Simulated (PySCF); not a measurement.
F₃S, SMILES F[S](F)F (connectivity only; charge and spin as stated), charge -1, multiplicity 1. Atoms are numbered in the order given.

```xyz
4

F      0.0000     1.8524    -0.3087
S      0.0000     0.0000    -0.3835
F      0.0000    -1.8524    -0.3087
F      0.0000     0.0000     1.2991
```
Charge -1, spin multiplicity 1.

Geometry: B3LYP-D3(BJ)/def2-SVPD. The spin state was assumed, not searched. The isomer is the one that the SMILES or the coordinates give; other isomers of the formula were not compared.

Computed with PySCF with PBE/def2-TZVPD.

Mulliken values depend strongly on the basis, most of all with diffuse functions as here. ESP charges are fitted to the potential on shells at 1.4 to 2.0 van der Waals radii. Atomic charges (e):

| atom | IAO | meta-Löwdin | ESP fit | Mulliken |
|---|---|---|---|---|
| F1 | -0.60 | -0.57 | [?] | -0.45 |
| S2 | 0.67 | 0.57 | [?] | 0.14 |
| F3 | -0.60 | -0.57 | [?] | -0.45 |
| F4 | -0.46 | -0.43 | [?] | -0.23 |

What belongs in the gaps? (An estimate is asked for; the answer gives what the named calculation found.)


- F1, ESP fit: -0.43
- S2, ESP fit: 0.03
- F3, ESP fit: -0.43
- F4, ESP fit: -0.17
